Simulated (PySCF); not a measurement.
A side-by-side comparison of computed properties.

First species: C7H10OSi.
SMILES: `C=CO/C=C1/C[SiH2]C1=C`

Second species: C7H10OSi.
Geometry (GFN2-xTB, Å), atoms numbered from 1 in this order:
```
atom  x, y, z in Å
C1     1.2759    1.1187    2.4362
C2     1.2578    0.4371    1.4517
C3     1.2338   -0.3479    0.2420
C4     0.8248    0.5227   -0.9570
C5    -0.7082    0.5037   -1.0594
C6    -1.2568    1.1971    0.1538
O7    -1.8146    0.6433    1.0600
C8    -1.1492   -0.9574   -1.0694
Si9   -0.1010   -1.7421    0.3133
H10    1.2853    1.7015    3.3079
H11    2.2399   -0.7466    0.0842
H12    1.2361    0.1006   -1.8766
H13    1.2001    1.5438   -0.8515
H14   -1.0307    1.0543   -1.9507
H15   -1.0956    2.2929    0.1630
H16   -2.2212   -1.0326   -0.9028
H17   -0.9353   -1.3998   -2.0422
H18    0.4901   -3.0147   -0.1233
H19   -0.7409   -1.8652    1.6132
```

Levels: PBE0/pcSseg-1 for HOMO energy, LUMO energy and HOMO–LUMO gap. Geometries: GFN2-xTB. All species are isolated and taken at one optimised geometry, non-relativistic unless stated; the electronic structure was computed with PySCF and density fitting.

Dipoles, sizes and rotational constants follow the conformer. The torsions of the flexible species, by atom-mapped SMILES:
- `[CH2:1]=[CH:2][O:3]/[CH:4]=[C:5]1/[CH2:6][SiH2:7][C:8]1=[CH2:9]`: C1–C2–O3–C4 180°, C2–O3–C4–C5 180°

The conformers of `C#C[C@@H]1C[C@H](C=O)C[SiH2]1` aren't listed.

Values for the first species:

```
HOMO energy   : -5.91 eV
LUMO energy   : -1.09 eV
HOMO–LUMO gap : 4.82 eV
```

Task: Estimate the same properties for the second species, and the change in each.

Result: 
| property | first | second | second less first |
| --- | --- | --- | --- |
| HOMO energy | -5.91 eV | -7.17 eV | -1.26 eV |
| LUMO energy | -1.09 eV | -0.74 eV | +0.35 eV |
| HOMO–LUMO gap | 4.82 eV | 6.43 eV | +1.61 eV |

Of two timed runs behind this (PBE0/pcSseg-1 NMR shielding; inputs of 19 atoms), the shorter took 42 s of wall time and the longer 81 s, on one thread of Arm Neoverse N1 or Arm Neoverse V2. The hosts were shared, so the times are rough.
